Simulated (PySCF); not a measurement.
**AtO: one state, many levels of theory**

State: ²Π (doublet), unpaired electrons π ↑. Set-up: basis At def2-SVP with ECP60, O def2-SVP; scalar-relativistic core potentials; PySCF 2.14. De refers to At + O in their high-spin ground configurations, without counterpoise correction. The functionals are run spin-unrestricted. A positive dipole means At(−)O(+).

| Level | Re (Å) | ωe (cm⁻¹) | De (eV) | μ (D) |
| --- | --- | --- | --- | --- |
| ROHF | 2.076 | 606 | -0.479 | -2.68 |
| ROHF-MP2 | 2.087 | 540 | 1.20 | n/a |
| ROHF-SCS-MP2 | 2.100 | 528 | 1.16 | n/a |
| ROHF-CCSD | 2.079 | 536 | 1.22 | n/a |
| ROHF-CCSD(T) | 2.086 | 522 | 1.38 | n/a |
| PBE | 2.048 | 597 | 2.64 | -2.90 |
| TPSS | 2.051 | 591 | 2.33 | -2.80 |
| r²SCAN | 2.044 | 591 | 2.12 | -2.79 |
| M06-L | 2.048 | 586 | 2.25 | -3.07 |
| B3LYP | 2.052 | 581 | 2.01 | -2.80 |
| PBE0 | 2.037 | 590 | 1.89 | -2.76 |
| ωB97X | 2.039 | 574 | 1.73 | -2.81 |

The bond length runs from 2.037 Å (PBE0) to 2.100 Å (ROHF-SCS-MP2). De spans -0.48 eV (ROHF, mean field) to 2.64 eV (PBE, GGA). Correlation at CCSD(T) changes the Hartree–Fock bond energy by +1.86 eV; the triples alone change it by +0.16 eV.

Correlated steps freeze 5 core orbitals. Correlated levels converge slowly with the basis: in double zeta they bind strong bonds too weakly, by up to about 1 eV, and carry superposition errors of some tenths. These are scalar-relativistic numbers at best; spin–orbit coupling would shift them, the dissociation energy most. A negative De means that the minimum lies above the separated atoms at that level. The state was picked by a PBE0 search and need not be the measured ground state.
